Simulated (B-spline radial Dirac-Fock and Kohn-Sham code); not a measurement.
Model: multi-electron Dirac-Fock with separately optimised hole states, Breit and Lamb-shift corrections added in first order. Program: a radial B-spline solver. Correlation energy is missing from these numbers.

Q: An atom or ion in its tabulated ground configuration has these computed binding energies (the last is its least bound level). Which is it?

| level | binding energy (eV) |
| --- | --- |
| 1s | 96735.8 |
| 2p3/2 | 15214.9 |
| 3p1/2 | 4992.6 |
| 4s | 1970.1 |
| 4p1/2 | 1829.4 |
| 4d3/2 | 1441.6 |
| 4f | 1121.1 |

A: At³⁰⁺: Z = 85 with 55 electrons, [Kr] 4d10 4f9. The hydrogen-like estimate √(E/Ry) = 84.3 for the K level lies 0.7 below Z (screening lowers it, relativity raises it); the outermost level, at 1121.1 eV, fixes the charge.

Q: An atom or ion in its tabulated ground configuration has these computed binding energies (the last is its least bound level). Which is it?

```csv
level,binding energy (eV)
K,192475.6
L1,47059.8
L2,46111.1
L3,36237.3
M1,18725.7
"M2,3",16593.1
```

A: Ds⁹⁶⁺: Z = 110 with 14 electrons, [Ne] 3s2 3p2. The hydrogen-like estimate √(E/Ry) = 118.9 for the K level lies 8.9 above Z (screening lowers it, relativity raises it); the outermost level, at 16593.1 eV, fixes the charge.

Q: Identify the element and charge state from the binding energies below (tabulated ground configuration; the least bound level is included).

| level | binding energy (eV) |
| --- | --- |
| 1s | 7318.6 |
| 2s | 1060.8 |
| 2p1/2 | 933.0 |
| 2p3/2 | 920.8 |
| 3s | 277.3 |
| 3p1/2 | 234.4 |
| 3p3/2 | 232.5 |

A: Fe⁸⁺: Z = 26 with 18 electrons, [Ne] 3s2 3p6. The hydrogen-like estimate √(E/Ry) = 23.2 for the K level lies 2.8 below Z; the outermost level, at 232.5 eV, fixes the charge.

Q: Identify the element and charge state from the binding energies below (tabulated ground configuration; the least bound level is included).

```
level  binding energy (eV)
   1s             109071.1
   2s              27096.6
   2p              24859.1
```

A: Rn⁸¹⁺: Z = 86 with 5 electrons, [He] 2s2 2p1. The hydrogen-like estimate √(E/Ry) = 89.5 for the K level lies 3.5 above Z (screening lowers it, relativity raises it); the outermost level, at 24859.1 eV, fixes the charge.
